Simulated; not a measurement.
Valence configurations of Np (all share [Rn]). All-electron calculation, Dirac Kohn-Sham, PBE, spin-unpolarised, spherical densities, finite nucleus; open shells fill j = l - 1/2 first; Fermi nuclear charge, rms radius 5.7436 fm. Program: a radial shooting solver on a logarithmic mesh with Libxc functionals. Energies are relative to 5f4 6d1 7s2; eigenvalues in eV.

valence,E (eV),e(5f5/2),e(6d3/2),e(7p1/2),e(7s1/2)
5f5 7s2,-0.794,-1.501,-,-,-3.811
5f4 6d1 7s2,0.000,-4.305,-2.470,-,-4.231
5f3.5 6d1.5 7s2,1.199,-5.851,-2.876,-,-4.410
5f4 7s2 7p1,1.268,-6.497,-,-2.310,-5.285
5f5 6d1 7s1,1.395,-0.876,-1.315,-,-3.546
5f5 7s1 7p1,1.700,-2.528,-,-1.898,-4.447
5f3.5 6d1 7s2 7p0.5,1.919,-6.977,-3.643,-2.013,-4.954
5f4 6d1 7s1 7p1,2.731,-5.331,-3.264,-2.058,-4.845
5f3 6d2 7s2,2.986,-7.459,-3.279,-,-4.569
5f4 6d1 7p2,5.569,-6.283,-3.982,-2.494,-

NIST lists [Rn] 5f4 6d1 7s2 as the ground configuration; this level of theory puts 5f5 7s2 lower, by 0.794 eV. The energies are those of spherical spin-averaged densities, not of single terms.

Run times: 10 timed runs behind this took 0.19 to 0.39 s of wall time each (median 0.2 s), on one thread (processor not recorded).
